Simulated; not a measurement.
The numbers below are computed, except where a source is named.
All-electron atom: Mt in [Rn] 5f14 6d7 7s2 (a chosen configuration; the ground configuration is not known). Code: a radial shooting solver on a logarithmic mesh with Libxc functionals. Model: scalar-relativistic Kohn-Sham, LDA (Slater exchange, VWN5 correlation), spin-polarised, spherical densities, finite nucleus; open shells are filled with parallel spins first (spin-orbit coupling, left out, can overturn this in heavy ions); Fermi nuclear charge, rms radius 6.02 fm (estimated from 0.836 A^(1/3) + 0.57 fm).

Unscreened Slater integrals over Kohn-Sham orbitals (hartree). They are taken over the spin-up orbitals. Empty in this configuration: 7p.

integral,value
"F0(6d,6d)",0.46224
"F2(6d,6d)",0.24006
"F4(6d,6d)",0.15850
"F0(6d,7s)",0.38131
"G2(6d,7s)",0.14050
"F0(6d,5f)",0.58981
"F2(6d,5f)",0.16621
"F4(6d,5f)",0.081292
"G1(6d,5f)",0.059051
"G3(6d,5f)",0.051427
"G5(6d,5f)",0.040986
"F0(6d,7p)",0.25262
"F2(6d,7p)",0.079763
"G1(6d,7p)",0.045788
"G3(6d,7p)",0.032871
"F0(7s,7s)",0.33993
"F0(7s,5f)",0.43652
"G3(7s,5f)",0.017659
"F0(7s,7p)",0.24197
"G1(7s,7p)",0.10844
"F0(5f,5f)",1.1632
"F2(5f,5f)",0.59011
"F4(5f,5f)",0.39208
"F6(5f,5f)",0.29080
"F0(5f,7p)",0.26727
"F2(5f,7p)",0.026883
"G2(5f,7p)",0.0056092
"G4(5f,7p)",0.0050313
"F0(7p,7p)",0.20049
"F2(7p,7p)",0.10432

Derived for the open shells (J is the average intra-shell exchange parameter used in DFT+U). 6d: Racah B = F2/49 - 5 F4/441 = 0.003102 hartree, C = 35 F4/441 = 0.01258 hartree, C/B = 4.06, F4/F2 = 0.660, J = (F2 + F4)/14 = 0.02847 hartree.

Cost: the run behind this took 0.42 s of wall time on one thread (processor not recorded).
